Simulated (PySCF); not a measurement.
Structure and isotropic susceptibility

The calculation used GIAO B97-2/pcSseg-1 magnetisability, rotational g tensor and spin-rotation constants, non-relativistic, gas phase in PySCF. Geometry: GFN2-xTB.

Each molecule in one low-energy conformer. The parent is C=C[C+](CSC)OC.

For an ion the centre-of-mass motion in the field is neglected. The calculation is non-relativistic, which matters for the atoms heavier than Zn.

Question: How does the isotropic susceptibility change along this series?
- C=C[C+](CSC)OC (base)
- C=C[C+](C[Se]C)OC (S replaced by Se)
- CSC[C+]1C=CCO1 (ring closed by a new C-C bond)
- C=C(Br)[C+](CSC)OC (H on C replaced by Br)
- C=C[C+](COC)OC (S replaced by O)
- CC[C+](CSC)OC (H2 added to a C-C multiple bond)

Answer: 
| molecule | χ, cgs (10⁻⁶ cm³/mol) | magnetisability anisotropy (10⁻³⁰ J/T²) |
| --- | --- | --- |
| C=C[C+](CSC)OC | -80.9 | 323 |
| C=C[C+](C[Se]C)OC | -90.1 | 329 |
| CSC[C+]1C=CCO1 | -79.1 | 404 |
| C=C(Br)[C+](CSC)OC | -107.1 | 296 |
| C=C[C+](COC)OC | -64.1 | 303 |
| CC[C+](CSC)OC | -94.0 | 124 |

The isotropic susceptibility is lowest for C=C(Br)[C+](CSC)OC and highest for C=C[C+](COC)OC.

Timing: 6 timed runs behind this (inputs of 17 to 21 atoms) took 60 s to 3.3 min of wall time each (median 83 s), on one thread of AMD EPYC or Arm Neoverse N1. The hosts were shared, so the times are rough.
